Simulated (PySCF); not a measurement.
**Does the structure fit the spectrum?**

A compound C5H11N3Si gives the data below (simulated from a calculation) and was assigned the structure `CCn1nnc([SiH3])c1C`.

$^{13}$C{$^{1}$H} NMR (computed): δ 163.3 (C), 139.1 (CH), 30.4 (CH), 26.4 (CH3, 2C).

$^{1}$H NMR (400 MHz, computed): δ 7.85 (s, 1H), 5.26 (s, 3H), 3.25 (sept, 1H), 1.31 (d, 6H).

No solvent model, no relativistic terms, one averaged value for each set of equivalent atoms, a single conformation. GIAO PBE0/pcSseg-1 shieldings; structure optimised with GFN2-xTB; PySCF.

Scale: TMS for $^{1}$H (31.72 ppm) and $^{13}$C (186.93 ppm) (reference shieldings calculated alike).

Q: Compare with the shifts computed for the proposed structure, pairing carbons in order of shift.

A: Numbering as in the mapped SMILES `[CH3:1][CH2:2][n:3]1[n:4][n:5][c:6]([SiH3:7])[c:8]1[CH3:9]`. Each H is labelled by its parent atom.

```csv
atom,computed for proposal,given list,difference
C8,145.4,163.3,-17.9
C6,137.4,139.1,-1.7
C2,44.2,30.4,+13.8
C1,18.4,26.4,-8.0
C9,11.2,26.4,-15.2
```

The rms difference is 12.7 ppm and the largest -17.9 ppm at C8 (substituted aromatic carbon next to a ring nitrogen). The proposal also would give 5 carbon signals, not 4. The carbon types in order of shift don't match either: C, C, CH2, CH3, CH3 for the proposal against C, CH, CH, CH3, CH3 in the data. The proposal doesn't fit.

Q: Which isomer fits?

A: `CC(C)c1cnn([SiH3])n1`.

1. Carbon types of the structure: 1 × C, 2 × CH, 2 × CH3, leaving 3 H on heteroatoms.
2. δC 163.3: substituted aromatic carbon next to a ring nitrogen.
3. δC 139.1: aromatic CH next to a ring nitrogen.
4. δC 26.4: methyl carbon; saturated and bonded to C and H only.
5. δH 3.25: hydrogen on an sp3 CH on an aromatic ring; benzylic-type position, deshielded by the ring.

Other isomers checked: CC(C)n1nncc1[SiH3] (rms 14.4 ppm).

This is the structure that produced the data.

Shifts are as computed. Against solution values, carbons near 30 ppm lie about +3 ppm off and those near 130 ppm about +5 ppm. Of 1211 compounds with measured shifts, 218 miss one by over three times the rms of a fit or turn the order of signals round; such compounds aren't used in these exercises. No couplings were computed; multiplicities are counted from neighbouring protons, with m where these are inequivalent, close in shift, in a saturated or five-membered ring or joined by F or P, and br s for small geminal =CH2 splittings.

Run times: 3 timed runs behind this (PBE0/pcSseg-1 NMR shielding; inputs of 20 atoms) took 90 s to 2.5 min of wall time each, on one thread of Arm Neoverse N1 (where recorded). Some hosts were shared with other jobs, which can slow a run.
